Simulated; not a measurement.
A nudged elastic band was laid between two geometries of C$_{2}$H$_{8}$GeO (12 atoms, charge 0, multiplicity 1).

These are results of an electronic-structure code, RKS PBE/def2-SVP, not measurements.

| Item | Value |
| --- | --- |
| movable images | 5 |
| climbing image | yes |
| spring | 5.0 eV/Å² |
| optimiser | quadratic models (default) |
| start path | straight line |
| force threshold | 0.05 eV/Å |
| iteration limit | 60 |
| end points | relaxed |

Initial state:

```xyz
12
Properties=species:S:1:pos:R:3
Ge 0.022 -0.053 0.186
H -0.022 -0.168 1.746
O 1.744 0.137 -0.351
H 2.293 -0.595 -0.018
C -0.839 1.587 -0.441
H -1.918 1.584 -0.187
H -0.366 2.472 0.027
H -0.732 1.669 -1.540
C -0.772 -1.660 -0.627
H -1.829 -1.767 -0.307
H -0.743 -1.582 -1.733
H -0.226 -2.575 -0.324
```

Final state:

```xyz
12
Properties=species:S:1:pos:R:3
Ge -1.123 0.460 0.387
H 0.645 -0.487 2.183
O 0.886 -0.178 1.287
H 1.096 -0.997 0.792
C -0.174 1.496 -1.071
H -0.911 1.685 -1.882
H 0.180 2.482 -0.708
H 0.681 0.946 -1.519
C -1.138 -1.332 -0.597
H -1.380 -2.184 0.072
H -1.949 -1.286 -1.357
H -0.200 -1.556 -1.155
```

Q: What changes between the two ends?

A: Bonds broken: Ge1–H2. Bonds formed: H2–O3.

Q: Give the energies along the band, and the barrier.

A: The run converged. The highest image is number 4 of 0 to 6, 2.22 eV above the first end and 0.91 eV above the last; the last end lies 1.30 eV above the first. Neighbouring images differ by up to 2.2 eV, so the band resolves the path poorly. Another band between the same ends (5 images) ends at a top of the same energy, where a vibrational analysis finds 1 clearly imaginary mode. The orbitals stay closed-shell, which can raise the energy where a bond breaks towards radicals; this wasn't checked here.

| image | path coordinate (Å) | energy (eV) | Ge1–H2 (Å) | H2–O3 (Å) |
| --- | --- | --- | --- | --- |
| 0 | 0.00 | 0.00 | 1.56 | 2.76 |
| 1 | 1.28 | 0.03 | 1.56 | 2.75 |
| 2 | 2.55 | 0.03 | 1.56 | 2.75 |
| 3 | 3.83 | 0.03 | 1.56 | 2.67 |
| 4 | 5.10 | 2.22 | 1.64 | 1.41 |
| 5 | 5.97 | 1.34 | 2.45 | 0.98 |
| 6 | 6.83 | 1.30 | 2.69 | 0.98 |

Q: What is the geometry of the highest image?

A: 
```xyz
12
Properties=species:S:1:pos:R:3:forces:R:3
Ge -0.632 0.140 0.373 0.00 0.00 0.00
H 0.203 0.108 1.785 0.00 0.00 0.00
O 1.331 -0.190 0.986 0.00 0.00 0.00
H 1.399 -1.155 1.153 0.00 0.00 0.00
C -0.342 1.573 -0.959 0.00 0.00 0.00
H -1.295 1.828 -1.465 0.00 0.00 0.00
H 0.056 2.482 -0.470 0.00 0.00 0.00
H 0.385 1.220 -1.720 0.00 0.00 0.00
C -1.059 -1.505 -0.656 0.00 0.00 0.00
H -1.128 -2.393 0.003 0.00 0.00 0.00
H -2.032 -1.384 -1.175 0.00 0.00 0.00
H -0.275 -1.676 -1.423 0.00 0.00 0.00
```

The band took 20 iterations and of the order of 5 core-minutes.

Run time: 79 s on 4 threads of Intel(R) Xeon(R) Platinum 8488C (Sapphire Rapids), on a shared host, peak memory 0.18 GiB.
